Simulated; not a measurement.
Saddle point of C$_{2}$H$_{11}$NOSi$_{2}$, singlet (C₂H₁₁NOSi₂ (CN[SiH]([SiH3])OC) → CH₆OSi₂ ([SiH3][SiH]1[CH2][O]1) + CH₅N ([CH3][NH2]) (still joined by a long Si–N bond); bonds formed: Si1–C5, N2–H6; bonds broken: C5–H6; bonds weakened to dative contacts: Si1–N2), PBE0-D4/def2-TZVP structure:

| atom | x (Å) | y (Å) | z (Å) |
| --- | --- | --- | --- |
| Si1 | -0.1567 | 0.9602 | -0.2020 |
| N2 | 0.6118 | -0.6438 | -0.8181 |
| C3 | 0.4877 | -1.8441 | 0.0105 |
| O4 | 0.4993 | 1.4347 | 1.2030 |
| C5 | 1.8118 | 1.3625 | 0.4605 |
| H6 | 1.5263 | -0.0208 | -0.6028 |
| H7 | -0.1447 | 1.8303 | -1.4079 |
| Si8 | -2.4052 | 0.3513 | 0.2067 |
| H9 | 0.4741 | -0.8264 | -1.8065 |
| H10 | 1.1857 | -2.6142 | -0.3199 |
| H11 | 0.7214 | -1.5767 | 1.0419 |
| H12 | -0.5281 | -2.2405 | -0.0212 |
| H13 | 2.5118 | 0.8226 | 1.1066 |
| H14 | 2.1825 | 2.3805 | 0.3203 |
| H15 | -2.5503 | -0.6626 | 1.2909 |
| H16 | -2.9950 | -0.2482 | -1.0298 |
| H17 | -3.2322 | 1.5352 | 0.5680 |

Energies are electronic, without zero-point energy. Barriers and step energies count from the start structure reached by relaxing down the imaginary mode; all methods use the PBE0-D4 structures, on which another method's saddle can fall below an end. Program: an electronic-structure code. Basis: def2-TZVPP, with def2-QZVPP for the basis limit. Cores are frozen in the correlated methods. B3LYP uses VWN-RPA correlation. Extrapolation: Hartree–Fock as exp(−7.88 √X), correlation as X^−2.97.

```csv
method,barrier (kJ/mol),step energy (kJ/mol)
SPW92,243.4,171.9
PBE-D4,256.9,171.0
BLYP-D4,277.0,189.6
r2SCAN-D4,274.4,186.0
B97M-V,287.4,189.1
PBE0-D4,278.0,186.1
B3LYP-D4,293.5,201.2
r2SCAN0-D4,?,195.9
BHLYP-D4,318.7,218.8
CAM-B3LYP-D4,301.5,208.1
wB97X-V,293.6,195.8
wB97M-V,?,191.3
B2PLYP,?,202.2
PBE-QIDH,290.0,195.6
RPA on PBE,284.9,190.7
HF,364.2,247.9
MP2,285.2,193.2
CCSD,302.9,203.7
CCSD(T),289.6,194.9
```

Task: Fill in the withheld barriers. (To be estimated.)

Result: By the calculation: wB97M-V 286.6; B2PLYP 295.9; r2SCAN0-D4 288.9 kJ/mol. Each is the energy of the saddle less that of the start structure, by the same method.

For comparison, the barrier by CCSD(T) at an estimated basis limit (MP2 extrapolated from triple and quadruple zeta, plus CCSD(T) − MP2 in triple zeta) is 290.5 kJ/mol.

No T1 diagnostic of these runs exceeds 0.014.

Labels in which every atom is bracketed show which atoms are joined, not bond orders.

For scale, one of the runs: CCSD(T)/def2-TZVPP, 362 basis functions (an equivalent command: `dft run in.yaml --threads 3 --backend cuda`). Hardware: 3 CPU threads and a share of one NVIDIA H100, shared host. Wall time 19 s; peak host memory 0.86 GiB.
